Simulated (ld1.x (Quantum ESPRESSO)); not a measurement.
Am: TM semilocal pseudisation with BLYP, scalar-relativistic reference atom.

Input for ld1.x (Quantum ESPRESSO) 7.5:

```
&input
   title='Am', zed=95., rel=1, dft='BLYP', iswitch=3,
   config='[Rn] 5f7 6d0 7s2 7p0',
   nld=4, rlderiv=4.10, eminld=-2.0, emaxld=5.0, deld=0.02
 /
 &inputp
   pseudotype=1, tm=.true., lloc=2,
   nlcc=.true., new_core_ps=.true., rcore=1.15,
   file_pseudopw='Am.pp', file_wfcaegen='ae.wfc', file_wfcncgen='nc.wfc'
 /
4
7S  1  0   2.00   0.00  3.75  3.75  0.0
7P  2  1   0.00   0.00  3.65  3.65  0.0
5F  4  3   7.00   0.00  1.30  1.30  0.0
6D  3  2   0.00   0.00  3.80  3.80  0.0
 &test
   configts(1)='5f7 6d0 7s2 7p0'
 /
```

Command:

```bash
ld1.x < Am.in > Am.out
```

Output (shortened: banner, matrices, multipoles, cross overlaps and the repeated all-electron block are left out):

```
Program LD1 v.7.5
     --------------------------- All-electron run ----------------------------

     Am
     scalar relativistic calculation

     atomic number is 95.00
     dft =BLYP   lsd =0 sic =0 latt =0  beta=0.20 tr2=1.0E-14
     Exchange-correlation= BLYP
                           (   1   3   1   3   0   0   0)
     mesh =1293 r(mesh) =  99.09937 a.u. xmin = -7.00 dx = 0.01250
     1 Ry =  13.60569312 eV, c = 137.03599908

     n l     nl                  e(Ry)          e(Ha)          e(eV)
     1 0     1S 1( 2.00)     -9236.6804     -4618.3402   -125671.4385
     2 0     2S 1( 2.00)     -1748.3933      -874.1967    -23788.1030
     2 1     2P 1( 6.00)     -1433.9817      -716.9909    -19510.3151
     3 0     3S 1( 2.00)      -445.8954      -222.9477     -6066.7153
     3 1     3P 1( 6.00)      -359.3725      -179.6863     -4889.5124
     4 0     4S 1( 2.00)      -115.6545       -57.8273     -1573.5602
     4 1     4P 1( 6.00)       -87.4559       -43.7280     -1189.8987
     3 2     3D 1(10.00)      -288.4081      -144.2040     -3923.9919
     5 0     5S 1( 2.00)       -25.9486       -12.9743      -353.0484
     5 1     5P 1( 6.00)       -17.0907        -8.5453      -232.5302
     4 2     4D 1(10.00)       -60.4914       -30.2457      -823.0271
     6 0     6S 1( 2.00)        -3.7214        -1.8607       -50.6329
     5 2     5D 1(10.00)        -8.1514        -4.0757      -110.9048
     4 3     4F 1(14.00)       -32.3733       -16.1866      -440.4610
     6 1     6P 1( 6.00)        -1.6644        -0.8322       -22.6454
     5 3     5F 1( 7.00)        -0.1691        -0.0846        -2.3012
     6 2     6D 1( 0.00)        -0.0779        -0.0390        -1.0603
     7 0     7S 1( 2.00)        -0.2780        -0.1390        -3.7820
     7 1     7P 1( 0.00)        -0.0622        -0.0311        -0.8469

     final scf error:  4.1E-15 reached in  37 iterations

     Etot =  -60783.489864 Ry,  -30391.744932 Ha, -827001.510032 eV

     Ekin =   72649.611771 Ry,   36324.805886 Ha,  988448.323265 eV
     Encl = -154945.181207 Ry,  -77472.590603 Ha,-2108136.586384 eV
     Eh   =   22515.622845 Ry,   11257.811422 Ha,  306340.654902 eV
     Exc  =   -1003.543274 Ry,    -501.771637 Ha,  -13653.901815 eV

     normalization and overlap integrals

     s(1S/1S) =  1.000000  <r> =   0.0130  <r2> =    0.0002  r(max) =   0.0076
     s(2S/2S) =  1.000000  <r> =   0.0545  <r2> =    0.0035  r(max) =   0.0460
     s(2P/2P) =  1.000000  <r> =   0.0513  <r2> =    0.0032  r(max) =   0.0396
     s(3S/3S) =  1.000000  <r> =   0.1408  <r2> =    0.0227  r(max) =   0.1298
     s(3P/3P) =  1.000000  <r> =   0.1459  <r2> =    0.0247  r(max) =   0.1331
     s(4S/4S) =  1.000000  <r> =   0.3038  <r2> =    0.1041  r(max) =   0.2890
     s(4P/4P) =  1.000000  <r> =   0.3289  <r2> =    0.1227  r(max) =   0.3115
     s(3D/3D) =  1.000000  <r> =   0.1329  <r2> =    0.0206  r(max) =   0.1090
     s(5S/5S) =  1.000000  <r> =   0.6255  <r2> =    0.4373  r(max) =   0.5967
     s(5P/5P) =  1.000000  <r> =   0.7065  <r2> =    0.5600  r(max) =   0.6677
     s(4D/4D) =  1.000000  <r> =   0.3406  <r2> =    0.1334  r(max) =   0.3154
     s(6S/6S) =  1.000000  <r> =   1.3846  <r2> =    2.1442  r(max) =   1.2632
     s(5D/5D) =  1.000000  <r> =   0.8242  <r2> =    0.7715  r(max) =   0.7472
     s(4F/4F) =  1.000000  <r> =   0.3339  <r2> =    0.1300  r(max) =   0.2715
     s(6P/6P) =  1.000000  <r> =   1.7476  <r2> =    3.4523  r(max) =   1.5237
     s(5F/5F) =  1.000000  <r> =   1.3710  <r2> =    2.4444  r(max) =   0.9595
     s(6D/6D) =  1.000000  <r> =   3.7856  <r2> =   18.1655  r(max) =   2.4809
     s(7S/7S) =  1.000000  <r> =   4.0711  <r2> =   18.8774  r(max) =   3.3910
     s(7P/7P) =  1.000000  <r> =   6.6193  <r2> =   51.1286  r(max) =   5.2521

     ------------------------ End of All-electron run ------------------------

     --------------------- Generating NC pseudopotential ---------------------

      Generating local pot.: lloc=2, matching radius rcloc =   3.8000

      Computing core charge for nlcc:

       r > 1.16 : true rho core
      Core charge pseudized with two Bessel functions
      Integrated core pseudo-charge :  26.71

      Wfc   7S  rcut= 3.748  Using Troullier-Martins method

      Wfc   7P  rcut= 3.655  Using Troullier-Martins method

      Wfc   5F  rcut= 1.311  Using Troullier-Martins method

     ------------------- End of pseudopotential generation -------------------

     Computing logarithmic derivative in   4.11604
     Computing logarithmic derivative in   4.11604
     Computing the partial wave expansion
     R is outside the sphere for l=    0 j= 0.00
     R is outside the sphere for l=    1 j= 0.00
       no projector for channel:   2
     R is outside the sphere for l=    3 j= 0.00

     ---------------------- Testing the pseudopotential ----------------------

     Am
     scalar relativistic calculation

     atomic number is 95.00   valence charge is  9.00
     dft =BLYP   lsd =0 sic =0 latt =0  beta=0.20 tr2=1.0E-14
     mesh =1293 r(mesh) =  99.09937 xmin = -7.00 dx = 0.01250

     n l     nl             e AE (Ry)        e PS (Ry)    De AE-PS (Ry)
     4 3     5F   1( 7.00)       -0.16914       -0.16909       -0.00005
     3 2     6D   1( 0.00)       -0.07793       -0.07793        0.00000
     1 0     7S   1( 2.00)       -0.27797       -0.27797        0.00000
     2 1     7P   1( 0.00)       -0.06224       -0.06233        0.00008

     eps = 8.1E-16  iter =  9

     Etot =  -60783.489864 Ry,  -30391.744932 Ha, -827001.510032 eV
     Etotps =   -98.398082 Ry,     -49.199041 Ha,   -1338.774112 eV

     Ekin =      93.082081 Ry,      46.541041 Ha,    1266.446235 eV
     Encl =     -93.531127 Ry,     -46.765563 Ha,   -1272.555811 eV
     Ehrt =      41.610156 Ry,      20.805078 Ha,     566.135011 eV
     Ecxc =     -70.690114 Ry,     -35.345057 Ha,    -961.788004 eV
     (Ecc =     -55.764580 Ry,     -27.882290 Ha,    -758.715759 eV)
     Epseu=     -68.869078 Ry,     -34.434539 Ha,    -937.011543 eV

     ---------------------- End of pseudopotential test ----------------------
```

Generation and configuration tests took about 2.6 s on one core of a shared server CPU.

Transferability test of the new file with ld1.x, input:

```
&input
   title='Am', zed=95., rel=1, dft='BLYP', iswitch=2,
   config='[Rn] 5f7 6d0 7s2 7p0'
 /
 &test
   file_pseudo='Am.pp', nconf=8,
   configts(1)='5f7 6d0 7s2 7p0',
   configts(2)='5f7 6d0 7s1 7p0',
   configts(3)='5f7 6d0 7s0 7p0',
   configts(4)='5f6 6d0 7s0 7p0',
   configts(5)='5f7 6d1 7s0 7p0',
   configts(6)='5f6 6d1 7s1 7p0',
   configts(7)='5f7 6d0 7s1 7p1',
   configts(8)='5f6 6d1 7s2 7p0'
 /
```

```bash
ld1.x < Am.test.in > Am.test.out
```

Pseudopotential blocks of its output, shortened (energy terms left out):

```
     ---------------------- Testing the pseudopotential ----------------------

     n l     nl             e AE (Ry)        e PS (Ry)    De AE-PS (Ry)
     4 3     5F   1( 7.00)       -0.16914       -0.16909       -0.00005
     3 2     6D   1( 0.00)       -0.07793       -0.07793        0.00000
     1 0     7S   1( 2.00)       -0.27797       -0.27797        0.00000
     2 1     7P   1( 0.00)       -0.06224       -0.06233        0.00008

     eps = 7.3E-15  iter = 18

     Etot =  -60783.489864 Ry,  -30391.744932 Ha, -827001.510032 eV
     Etotps =   -98.398083 Ry,     -49.199042 Ha,   -1338.774122 eV

     ---------------------- End of pseudopotential test ----------------------

          ---------------------- Testing the pseudopotential ----------------------

     n l     nl             e AE (Ry)        e PS (Ry)    De AE-PS (Ry)
     4 3     5F   1( 7.00)       -0.63331       -0.63285       -0.00046
     3 2     6D   1( 0.00)       -0.49217       -0.49381        0.00163
     1 0     7S   1( 1.00)       -0.66776       -0.66940        0.00165
     2 1     7P   1( 0.00)       -0.37472       -0.37613        0.00141

     eps = 9.4E-16  iter = 14

     Etot =  -60783.021981 Ry,  -30391.510990 Ha, -826995.144157 eV
     Etotps =   -97.929188 Ry,     -48.964594 Ha,   -1332.394476 eV
     dEtot_ae =       0.467883 Ry
     dEtot_ps =       0.468895 Ry,   Delta E=      -0.001012 Ry

     ---------------------- End of pseudopotential test ----------------------

          ---------------------- Testing the pseudopotential ----------------------

     n l     nl             e AE (Ry)        e PS (Ry)    De AE-PS (Ry)
     4 3     5F   1( 7.00)       -1.16874       -1.17407        0.00533  !
     3 2     6D   1( 0.00)       -0.97109       -0.97923        0.00814  !
     1 0     7S   1( 0.00)       -1.10267       -1.11059        0.00793  !
     2 1     7P   1( 0.00)       -0.73303       -0.74514        0.01211  !

     eps = 7.0E-15  iter = 14

     Etot =  -60782.140338 Ry,  -30391.070169 Ha, -826983.148797 eV
     Etotps =   -97.042708 Ry,     -48.521354 Ha,   -1320.333309 eV
     dEtot_ae =       1.349526 Ry
     dEtot_ps =       1.355375 Ry,   Delta E=      -0.005849 Ry

     ---------------------- End of pseudopotential test ----------------------

          ---------------------- Testing the pseudopotential ----------------------

     n l     nl             e AE (Ry)        e PS (Ry)    De AE-PS (Ry)
     4 3     5F   1( 6.00)       -2.15664       -2.27030        0.11366  !
     3 2     6D   1( 0.00)       -1.68939       -1.73288        0.04348  !
     1 0     7S   1( 0.00)       -1.70603       -1.73588        0.02986  !
     2 1     7P   1( 0.00)       -1.23386       -1.32392        0.09006  !

     eps = 4.1E-15  iter =  9

     Etot =  -60780.485993 Ry,  -30390.242997 Ha, -826960.640290 eV
     Etotps =   -95.337216 Ry,     -47.668608 Ha,   -1297.128909 eV
     dEtot_ae =       3.003871 Ry
     dEtot_ps =       3.060867 Ry,   Delta E=      -0.056996 Ry

     ---------------------- End of pseudopotential test ----------------------

          ---------------------- Testing the pseudopotential ----------------------

     n l     nl             e AE (Ry)        e PS (Ry)    De AE-PS (Ry)
     4 3     5F   1( 7.00)       -0.56293       -0.55467       -0.00827  !
     3 2     6D   1( 1.00)       -0.44807       -0.44887        0.00080
     1 0     7S   1( 0.00)       -0.63535       -0.63709        0.00174
     2 1     7P   1( 0.00)       -0.35535       -0.35705        0.00170

     eps = 8.2E-16  iter = 17

     Etot =  -60782.840487 Ry,  -30391.420244 Ha, -826992.674813 eV
     Etotps =   -97.746998 Ry,     -48.873499 Ha,   -1329.915660 eV
     dEtot_ae =       0.649377 Ry
     dEtot_ps =       0.651085 Ry,   Delta E=      -0.001708 Ry

     ---------------------- End of pseudopotential test ----------------------

          ---------------------- Testing the pseudopotential ----------------------

     n l     nl             e AE (Ry)        e PS (Ry)    De AE-PS (Ry)
     4 3     5F   1( 6.00)       -0.88990       -0.95162        0.06171  !
     3 2     6D   1( 1.00)       -0.57254       -0.58314        0.01060  !
     1 0     7S   1( 1.00)       -0.71648       -0.71721        0.00074
     2 1     7P   1( 0.00)       -0.40019       -0.40144        0.00126

     eps = 8.8E-15  iter = 23

     Etot =  -60782.791304 Ry,  -30391.395652 Ha, -826992.005645 eV
     Etotps =   -97.679613 Ry,     -48.839807 Ha,   -1328.998845 eV
     dEtot_ae =       0.698560 Ry
     dEtot_ps =       0.718470 Ry,   Delta E=      -0.019910 Ry

     ---------------------- End of pseudopotential test ----------------------

          ---------------------- Testing the pseudopotential ----------------------

     n l     nl             e AE (Ry)        e PS (Ry)    De AE-PS (Ry)
     4 3     5F   1( 7.00)       -0.28646       -0.28741        0.00094
     3 2     6D   1( 0.00)       -0.16591       -0.16676        0.00085
     1 0     7S   1( 1.00)       -0.35409       -0.35464        0.00056
     2 1     7P   1( 1.00)       -0.11163       -0.11149       -0.00013

     eps = 7.4E-15  iter = 24

     Etot =  -60783.261066 Ry,  -30391.630533 Ha, -826998.397075 eV
     Etotps =   -98.168714 Ry,     -49.084357 Ha,   -1335.653397 eV
     dEtot_ae =       0.228798 Ry
     dEtot_ps =       0.229369 Ry,   Delta E=      -0.000571 Ry

     ---------------------- End of pseudopotential test ----------------------

          ---------------------- Testing the pseudopotential ----------------------

     n l     nl             e AE (Ry)        e PS (Ry)    De AE-PS (Ry)
     4 3     5F   1( 6.00)       -0.42196       -0.48092        0.05896  !
     3 2     6D   1( 1.00)       -0.14392       -0.15000        0.00607  !
     1 0     7S   1( 2.00)       -0.31823       -0.31586       -0.00237
     2 1     7P   1( 0.00)       -0.07504       -0.07259       -0.00245

     eps = 6.6E-15  iter = 18

     Etot =  -60783.303614 Ry,  -30391.651807 Ha, -826998.975968 eV
     Etotps =   -98.191125 Ry,     -49.095563 Ha,   -1335.958318 eV
     dEtot_ae =       0.186250 Ry
     dEtot_ps =       0.206958 Ry,   Delta E=      -0.020708 Ry

     ---------------------- End of pseudopotential test ----------------------
```
